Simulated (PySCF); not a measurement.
From one molecule to another.

First species: C6H10O.
Atom-mapped SMILES: `[CH2:1]1[CH2:2][C@H:3]2[CH2:4][CH2:5][C@@H:6]1[O:7]2` (hydrogens: H8, H9 on C1; H10, H11 on C2; H12 on C3; H13, H14 on C4; H15, H16 on C5; H17 on C6)

Second species: GeBrCl3.
Geometry (PBE0-D3(BJ)/def2-SVP, Å), atoms numbered from 1 in this order:
```xyz
5
BrCl3Ge angstrom
Ge     0.0125   -0.0209   -0.0260
Br    -0.0507   -0.0689    2.2445
Cl     2.0325   -0.0282   -0.6935
Cl    -0.9441    1.7338   -0.7591
Cl    -0.9754   -1.7262   -0.8280
```

Levels: B3LYP/def2-SVPD for HOMO energy, LUMO energy, HOMO–LUMO gap and static isotropic polarisability; TDDFT B3LYP/def2-SVPD for lowest singlet excitation; TDA B3LYP/def2-SVPD for lowest triplet excitation (Tamm–Dancoff). Geometries: PBE0-D3(BJ)/def2-SVP. Each species is one conformer at its optimised geometry, gas phase, non-relativistic unless stated. Electronic properties by PySCF.

| property | column X | column Y |
| --- | --- | --- |
| HOMO energy | -7.25 eV | -8.99 eV |
| LUMO energy | 0.35 eV | -3.04 eV |
| HOMO–LUMO gap | 7.60 eV | 5.95 eV |
| lowest singlet excitation | 6.70 eV | 4.92 eV |
| lowest triplet excitation (Tamm–Dancoff) | 6.61 eV | 4.55 eV |
| static isotropic polarisability | 69.2 au | 92.8 au |

(1) Which column belongs to which species?

(2) How does each property change from the first species to the second?

Answers

(1) Column X is the first species and column Y the second. The first has 17 atoms and 54 electrons, the second 5 and 118.

(2) HOMO energy -1.74 eV; LUMO energy -3.39 eV; HOMO–LUMO gap -1.65 eV; lowest singlet excitation -1.78 eV; lowest triplet excitation (Tamm–Dancoff) -2.06 eV; static isotropic polarisability +23.6 au.

On the first: The polarisability is 10.26 Å³ as a volume (1 au = 0.148185 Å³), or 1.28 au for each of the 54 electrons. No computed singlet falls in the visible range (750 to 380 nm, 1.65 to 3.26 eV); S1 lies 3.44 eV above its blue end.

On the second: No computed singlet falls in the visible range (750 to 380 nm, 1.65 to 3.26 eV); S1 lies 1.66 eV above its blue end. The polarisability is 13.76 Å³ as a volume (1 au = 0.148185 Å³), or 0.79 au for each of the 118 electrons. Relativistic effects, spin–orbit coupling among them, are left out although an element past zinc is present.

Cost: of two timed runs behind this (TDDFT B3LYP/def2-SVPD; inputs of 5 to 17 atoms), the shorter took 66 s of wall time and the longer 98 s, on one thread of AMD EPYC (where recorded). Some hosts were shared with other jobs, which can slow a run.
